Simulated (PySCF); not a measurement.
Isomers of C3H7FSi and their computed core-level spectra.

Computed with delta-SCF UKS SCAN, pcX-2 on the ionised atom, pcseg-1 elsewhere, spin-free X2C (PySCF). Geometries: PBE0-D3(BJ)/def2-SVP; isolated species, one conformer each.

Line lists (1s up to Mg, 2p3/2 beyond; areas count atoms within a level, one atom standing for each set equivalent by bonding):
1. C 1s: 290.57 (area 1), 291.04 (area 1), 293.09 (area 1) eV; F 1s: 692.56 eV; Si 2p3/2: 106.74 eV
2. C 1s: 290.54 (area 1), 291.05 (area 2) eV; F 1s: 692.01 eV; Si 2p3/2: 107.69 eV
3. C 1s: 290.27 (area 2), 292.96 (area 1) eV; F 1s: 691.93 eV; Si 2p3/2: 106.80 eV
4. C 1s: 290.27 (area 1), 290.69 (area 1), 290.94 (area 1) eV; F 1s: 692.12 eV; Si 2p3/2: 107.82 eV
5. C 1s: 290.35 (area 1), 290.85 (area 1), 292.15 (area 1) eV; F 1s: 692.10 eV; Si 2p3/2: 106.68 eV
6. C 1s: 290.28 (area 1), 291.13 (area 1), 292.55 (area 1) eV; F 1s: 692.97 eV; Si 2p3/2: 106.71 eV

Structures:
A. `FC1C[SiH2]C1`
B. `C=CC[SiH2]F`
C. `F[C@@H]1C[C@@H]1[SiH3]`
D. `C(=C/F)(/[SiH3])C`
E. `[SiH2]1[C@@H](F)[C@@H]1C`
F. `F[SiH2]C1CC1`

Problem. Match each list to its structure.

Solution. 
- 1 = C: another candidate has the same counts of sites, so positions decide. C 1s: 290.57 sp3 carbon bound to silicon, 291.04 three-membered-ring carbon, 293.09 sp3 C–F carbon; F 1s: 692.56 alkyl fluorine; Si 2p3/2: 106.74 SiH3 silicon.
- 2 = F: another candidate has the same counts of sites, so positions decide. C 1s: 290.54 sp3 carbon bound to silicon, 291.05 three-membered-ring carbon (×2); F 1s: 692.01 silicon-bound fluorine; Si 2p3/2: 107.69 fluorine-bound silicon.
- 3 = A: another candidate has the same counts of sites, so positions decide. C 1s: 290.27 sp3 carbon bound to silicon (×2), 292.96 sp3 C–F carbon; F 1s: 691.93 alkyl fluorine; Si 2p3/2: 106.80 SiH2 silicon.
- 4 = B: another candidate has the same counts of sites, so positions decide. C 1s: 290.27 terminal =CH2 carbon, 290.69 sp3 carbon bound to silicon, 290.94 alkene CH carbon; F 1s: 692.12 silicon-bound fluorine; Si 2p3/2: 107.82 fluorine-bound silicon.
- 5 = E: another candidate has the same counts of sites, so positions decide. C 1s: 290.35 sp3 carbon bound to silicon, 290.85 methyl carbon, 292.15 sp3 C–F carbon; F 1s: 692.10 alkyl fluorine; Si 2p3/2: 106.68 SiH2 silicon.
- 6 = D: another candidate has the same counts of sites, so positions decide. C 1s: 290.28 fully substituted alkene carbon, 291.13 allylic carbon, 292.55 vinylic C–F carbon; F 1s: 692.97 vinyl fluorine; Si 2p3/2: 106.71 SiH3 silicon.

For 2p shells one spin-free hole was relaxed; a mean-field spin–orbit operator and the ground-state splitting of the three 2p orbitals were then diagonalised within the shell. The shell's mean is (2 × 2p3/2 + 2p1/2)/3, and the degeneracies 2j + 1 give areas of 2:1.

Time and hardware: 6 timed runs behind this (inputs of 12 atoms) took 35 to 50 s of wall time each (median 47 s), on one thread (processor not recorded).
